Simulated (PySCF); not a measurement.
Cost against size for one kind of job: GIAO PBE0/pcSseg-1 NMR shielding, non-relativistic, gas phase (PySCF); work: shieldings, charges and field gradients. Hardware: one thread of an Arm Neoverse N1 (shared host). Times come from a shared host and carry two figures at best. Peak memory is the resident size of the whole Python process, interpreter and libraries included.

| species (SMILES) | atoms | electrons | basis functions | SCF cycles | wall time | peak memory |
| --- | --- | --- | --- | --- | --- | --- |
| [NH2][GeH2][CH2][SiH3] | 13 | 68 | 144 | 11 | 29 s | 0.83 GiB |
| [H]/N=C/[SiH2]B(C)C | 16 | 54 | 159 | 12 | 36 s | 0.73 GiB |
| COC[Si@@H](Br)O[SiH3] | 16 | 100 | 202 | 12 | 68 s | 1.0 GiB |
| CO[SiH](OC)[SiH2]Br | 16 | 100 | 202 | 12 | 69 s | 1.0 GiB |
| COCO[SiH2][SiH2]Br | 16 | 100 | 202 | 12 | 69 s | 1.0 GiB |
| CCO[Si@@H](Br)O[SiH3] | 16 | 100 | 202 | 12 | 69 s | 1.0 GiB |
| C#[C][Al]([C]#CC)[S]BC | 17 | 78 | 207 | 15 | ? | ? |
| C#C[SiH2][C@@H]([SeH])C(F)(F)F | 14 | 104 | 209 | 13 | 78 s | 1.0 GiB |
| C#C[Si@@H]([SeH])C(F)(F)CF | 14 | 104 | 209 | 13 | 76 s | 0.95 GiB |
| FC(F)=C(F)/C=C/[Se][SiH3] | 14 | 104 | 209 | 12 | ? | ? |
| C[Se][C@H](F)C#C[SiH](F)F | 14 | 104 | 209 | 13 | 75 s | 0.87 GiB |
| CC#C[SiH2][Se]C(F)(F)F | 14 | 104 | 209 | 13 | 75 s | 0.86 GiB |
| C=C[B@H-](CCl)[N+]#CCC | 20 | 76 | 215 | 14 | ? | ? |

Problem. Estimate the withheld figures.

Solution. `C#[C][Al]([C]#CC)[S]BC`: 76 s, 0.93 GiB; `FC(F)=C(F)/C=C/[Se][SiH3]`: 73 s, 1.0 GiB; `C=C[B@H-](CCl)[N+]#CCC`: 79 s, 1.0 GiB.
